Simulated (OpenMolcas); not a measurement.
# Pa4+: ligand-field states by method

Pa4+ with 2 ligands (chloride) in linear coordination (D∞h) at 2.4 Å. Ligand basis ANO-RCC-VDZP.
```
Pa    0.0000    0.0000    0.0000
Cl    0.0000    0.0000    2.4000
Cl    0.0000    0.0000   -2.4000
```

| Quantity | Value |
| --- | --- |
| Program | OpenMolcas |
| Basis | ANO-RCC-VDZP [8s7p5d3f1g] |
| Scalar Hamiltonian | DKH2, point nucleus |
| Active space | 1 electron in 7 orbitals (5f) |
| State averaging | 2S+1 = 2 odd, 7 roots |
| Spin-orbit coupling | RASSI with atomic mean-field integrals over the reference wave functions |

I. CASSCF
II. SS-CASPT2, IPEA 0.25 Eh, imaginary shift 0.1 Eh (closed shells correlated: 6s 6p and the ligand valence shells)

Spin-free states (labels by Λ) in cm-1, each column counted from its own energy of the first state listed:

```json
{"State": "2Φ", "Degeneracy": "2", "I": "0", "II": "0"}
{"State": "2Δ", "Degeneracy": "2", "I": "830", "II": "960"}
{"State": "2Π", "Degeneracy": "2", "I": "4832", "II": "5230"}
{"State": "2Σ", "Degeneracy": "1", "I": "9513", "II": "10710"}
```

From I to II, I's first state of the same spin (2Δ) moves from 830 to 960 cm-1, by about +130 cm-1.

χT at 300 K: I 0.63, II 0.62 cm3 K/mol.

Splittings of an f shell from a small cluster at a set distance can be off by tens of per cent, mostly too small (holds for II). No measured value stands beside these numbers; the geometry was imposed, not optimised, and the real ion may take another.

Of two timed runs behind this (inputs of 3 atoms), the shorter took 8.4 s of wall time and the longer 9.4 s, on one thread of Arm Neoverse V1. Launch command: `OMP_NUM_THREADS=1 MOLCAS_MEM=2457 MOLCAS_PROJECT=a pymolcas a.inp > a.log`. The hosts were shared with other jobs.
